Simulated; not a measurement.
Reactions of C$_{2}$H$_{4}$OSTe (`COC(=S)[TeH]`).

Gas-phase electronic energies from the program, PBE0-D4/def2-TZVP geometries. CBS: MP2 limit from def2 TZ/QZ plus the TZ coupled-cluster correction, frozen cores. This one scheme is used for every species. DFT in def2-TZVPP. Elements past krypton have def2 core potentials. For As, Sn, Te outer-core shells are correlated without core-valence functions, which leaves a few kJ/mol of doubt a bond. Scalar relativity is left out up to krypton. One conformer a species, not always the lowest.

```json
{"reaction": "`COC(=S)[TeH]` + `[SiH3]S` → `S[SiH2][TeH]` + `COC=S`", "CCSD(T)/CBS(def2) (eV)": "-0.90"}
{"reaction": "`COC(=S)[TeH]` + `F[SiH3]` → `F[SiH2][TeH]` + `COC=S`", "CCSD(T)/CBS(def2) (eV)": "-0.88"}
{"reaction": "`COC(=S)[TeH]` + CH₃OH → `OC[TeH]` + `COC=S`", "CCSD(T)/CBS(def2) (eV)": "?"}
{"reaction": "`COC(=S)[TeH]` + `N[AsH2]` → `N[AsH][TeH]` + `COC=S`", "CCSD(T)/CBS(def2) (eV)": "?"}
{"reaction": "`COC(=S)[TeH]` + `BNCO` → `BNCOC` + `OC(=S)[TeH]`", "CCSD(T)/CBS(def2) (eV)": "0.12"}
{"reaction": "`COC(=S)[TeH]` + `C[SiH2]F` → `F[SiH2]C[TeH]` + `COC=S`", "CCSD(T)/CBS(def2) (eV)": "0.10"}
{"reaction": "`COC(=S)[TeH]` + `[OH][Sn]([OH])([Cl])[Cl]` → `C[O][Sn]([OH])([Cl])[Cl]` + `OC(=S)[TeH]`", "CCSD(T)/CBS(def2) (eV)": "0.19"}
```

Problem. Fill in the missing values. (An estimate is asked.)

Solution. The program gave: `COC(=S)[TeH]` + CH₃OH → `OC[TeH]` + `COC=S`: +0.07 eV; `COC(=S)[TeH]` + `N[AsH2]` → `N[AsH][TeH]` + `COC=S`: -0.93 eV.

Largest T1 diagnostic: 0.017, for `COC=S`.

Wall-clock times of runs on species here (5 to 13 atoms): PBE0-D4/def2-TZVPP single point (17 runs), 0.55 to 5.5 s each on 2 to 4 threads, plus one NVIDIA H100 GPU for one of the runs; PBE0-D4/def2-TZVP vibrational analysis (13 runs), 7.5 s to 2.2 min each on 2 to 4 threads. They ran on various AMD EPYC, Arm Neoverse and Intel Xeon processors (where recorded). Some hosts and some GPUs were shared, and the program was a development build.
